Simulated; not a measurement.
Consider the cleavage of the Ge–Ge bond: `[Cl][GeH]([Cl])[GeH3]` + `NC(=O)S` → `O=C(S)[NH][GeH3]` + `[Cl][GeH2][Cl]`.

Program: an electronic-structure code. Geometries: PBE0-D4/def2-TZVP. ΔE: electronic, gas phase. CCSD(T)/CBS is the MP2 limit (def2-TZVPP, def2-QZVPP) plus CCSD(T) − MP2 in def2-TZVPP, frozen cores. DFT in def2-TZVPP. For Ge outer-core shells are correlated without core-valence functions, which leaves a few kJ/mol of doubt a bond. Scalar relativity is left out up to krypton. One conformer a species, not always the lowest.

`[Cl][GeH]([Cl])[GeH3]`:

```xyz
8

Cl   -2.182    0.294    1.550
Ge   -0.361   -0.632    0.867
Cl    1.104   -0.383    2.426
Ge    0.407    0.539   -1.112
H    -0.648   -2.138    0.777
H     1.730   -0.089   -1.570
H    -0.657    0.401   -2.208
H     0.608    2.008   -0.731
```

`NC(=O)S`:

```xyz
7

N    -0.190    0.644    0.613
C     0.266    0.224   -0.595
O     0.737    0.948   -1.431
S     0.111   -1.528   -0.947
H    -0.357    0.001    1.364
H     0.006    1.604    0.847
H    -0.574   -1.894    0.149
```

`O=C(S)[NH][GeH3]`:

Cartesian coordinates in Å:
```
O -0.094 -1.283 1.094
C 0.250 -0.126 1.036
S 0.919 0.768 2.442
N 0.167 0.616 -0.090
Ge -0.514 -0.193 -1.628
H 0.817 -0.291 3.257
H 0.474 1.575 -0.061
H 0.390 -1.364 -2.018
H -0.455 0.933 -2.670
H -1.954 -0.636 -1.363
```

`[Cl][GeH2][Cl]`:

Cartesian coordinates in Å:
```
Cl -1.934 -0.029 -0.651
Ge 0.129 -0.084 -0.087
Cl 0.362 1.055 1.709
H 0.501 -1.535 0.218
H 0.942 0.593 -1.189
```

| level | ΔE (kJ/mol) | difference from CCSD(T)/CBS |
| --- | --- | --- |
| PBE-D4 | 25.3 | 15.2 |
| BLYP-D4 | 20.0 | 9.9 |
| r2SCAN0-D4 | 15.3 | 5.2 |
| ωB97X-V | 8.5 | -1.6 |
| PBE-QIDH | 10.4 | 0.3 |
| PBE | 25.5 | 15.4 |
| BLYP | 21.5 | 11.4 |
| PBE0 | 21.0 | 10.9 |
| r2SCANh | 15.9 | 5.8 |
| r2SCAN0 | 15.3 | 5.2 |
| CCSD(T)/def2-SVP | -6.9 | -17.0 |
| MP2/def2-TZVPP | 3.2 | -6.9 |
| HF/def2-QZVPP | -1.7 | -11.8 |
| SCS-MP2/def2-QZVPP | 2.1 | -8.0 |
| HF/CBS(def2) | -1.7 | -11.8 |
| CCSD/CBS(def2) | 10.4 | 0.3 |
| CCSD(T)/CBS | 10.1 | 0 |

Largest T1 diagnostic among the species: 0.015.

From BLYP to BHLYP (50 % exact exchange), in def2-TZVPP and without D4, ΔE moves by −11.0 kJ/mol. At CCSD(T), def2-SVP lies −17.0 kJ/mol from the extrapolated value and def2-TZVPP −5.2 kJ/mol.

CCSD(T)/CBS has its own doubt, a few kJ/mol and more with outer-core shells, so smaller differences from it don't rank the levels.

Wall times of runs on species here (5 to 10 atoms): BLYP-D4/def2-TZVPP single point (4 runs), 1.4 to 4.1 s each; PBE0-D4/def2-TZVPP single point (4 runs), 2.1 to 4.1 s each; r2SCAN0-D4/def2-TZVPP single point (4 runs), 3.1 to 10 s each; wB97X-V/def2-TZVPP single point (4 runs), 5.5 to 10 s each; PBE0-D4/def2-TZVP relaxation (4 runs), 11 to 35 s each; PBE0-D4/def2-TZVP vibrational analysis (4 runs), 29 s to 3.6 min each. They ran on 2 to 4 threads of various Arm Neoverse and Intel Xeon processors (where recorded). Some hosts were shared with other jobs. The program was a development build.
